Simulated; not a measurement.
Values are calculated unless marked as measured or tabulated.
All-electron atom: the boron ion B4+ in 1s1. Code: a radial shooting solver on a logarithmic mesh with Libxc functionals. Model: non-relativistic Kohn-Sham, exchange-only LDA, spin-polarised, spherical densities, point nucleus; open shells are filled with parallel spins first.

Radial electron density D(r) = 4 pi r^2 rho(r):

r (bohr),D(r) (e/bohr)
0.01587,0.1059
0.01706,0.1209
0.01848,0.1398
0.01986,0.1593
0.02151,0.1838
0.02312,0.2089
0.02504,0.2405
0.02691,0.2726
0.02916,0.3128
0.03133,0.3534
0.03394,0.4040
0.03648,0.4549
0.03951,0.5179
0.04246,0.5807
0.046,0.6577
0.04943,0.7339
0.05312,0.8168
0.05755,0.9170
0.06185,1.014
0.067,1.131
0.072,1.242
0.07799,1.373
0.08382,1.495
0.0908,1.636
0.09758,1.766
0.1057,1.911
0.1136,2.039
0.1231,2.177
0.1322,2.294
0.1433,2.412
0.154,2.503
0.1668,2.585
0.1792,2.637
0.1942,2.667
0.2086,2.667
0.226,2.633
0.2429,2.572
0.261,2.481
0.2828,2.347
0.3039,2.199
0.3292,2.009
0.3538,1.820
0.3832,1.596
0.4118,1.390
0.4461,1.164
0.4794,0.9681
0.5194,0.7671
0.5582,0.6053
0.6046,0.4501
0.6498,0.3339
0.7039,0.2307
0.7564,0.1593
0.8195,0.1010
0.8806,0.06421
0.954,0.03686
1.025,0.02128
1.111,0.01089
1.193,0.005622

D(r) has 1 maximum, at r = 0.200 bohr.

Time and hardware: the run behind this took 0.02 s of wall time on one thread (processor not recorded).
